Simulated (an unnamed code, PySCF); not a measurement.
C₄H₁₀N, SMILES CC[N]CC, multiplicity 2. Atoms are numbered in the order given.

```xyz
15

C      2.4553    -0.0068     0.3927
C      1.2019    -0.0037    -0.4755
N      0.0000     0.0000     0.3172
C     -1.2019     0.0037    -0.4755
C     -2.4553     0.0068     0.3927
H      2.4699    -0.8958     1.0415
H      2.4754     0.8832     1.0400
H      3.3659    -0.0101    -0.2267
H      1.1981    -0.8850    -1.1548
H      1.2030     0.8768    -1.1558
H     -1.1981     0.8850    -1.1548
H     -1.2030    -0.8768    -1.1558
H     -2.4754    -0.8832     1.0400
H     -2.4699     0.8958     1.0415
H     -3.3659     0.0101    -0.2267
```
Charge 0, spin multiplicity 2.

Coordinates come from a TPSSh-D3(BJ)/def2-SVP optimisation. The isomer is the one that the SMILES or the coordinates give; other isomers of the formula were not compared. One conformer was computed; it need not be the lowest.

Two levels are set side by side: PBE-D3(BJ)/def2-SVP (unnamed code) and TPSSh-D3(BJ)/def2-SVP (PySCF). Each level has its own optimised geometry; the coordinates shown are those of the second. Frequencies come from the Hessian of PySCF at each geometry. Differences are taken from unrounded values.

| quantity | TPSSh-D3(BJ) | PBE-D3(BJ) | PBE-D3(BJ) minus TPSSh-D3(BJ) |
|---|---|---|---|
| mean bond length (Å) | 1.213 | 1.219 | 0.006 |
| bond C1–C2 (Å) | 1.525 | 1.526 | 0.001 |
| bond C2–N3 (Å) | 1.440 | 1.433 | -0.007 |
| bond N3–C4 (Å) | 1.440 | 1.433 | -0.007 |
| bond C4–C5 (Å) | 1.525 | 1.526 | 0.001 |
| bond C1–H6 (Å) | 1.101 | 1.108 | 0.008 |
| bond C1–H7 (Å) | 1.101 | 1.108 | 0.008 |
| bond C1–H8 (Å) | 1.101 | 1.108 | 0.007 |
| bond C2–H9 (Å) | 1.113 | 1.124 | 0.011 |
| bond C2–H10 (Å) | 1.113 | 1.124 | 0.011 |
| bond C4–H11 (Å) | 1.113 | 1.124 | 0.011 |
| bond C4–H12 (Å) | 1.113 | 1.124 | 0.011 |
| bond C5–H13 (Å) | 1.101 | 1.108 | 0.008 |
| bond C5–H14 (Å) | 1.101 | 1.108 | 0.008 |
| bond C5–H15 (Å) | 1.101 | 1.108 | 0.007 |
| highest harmonic wavenumber (cm⁻¹) | 3131 | 3074 | -57 |
| mean harmonic wavenumber (cm⁻¹) | 1503 | 1458 | -45 |
| zero-point energy (kcal/mol) | 83.81 | 81.30 | -2.51 |

Exact exchange shortens and stiffens bonds; PBE has none. Differences between two approximate levels are no errors against the true value.
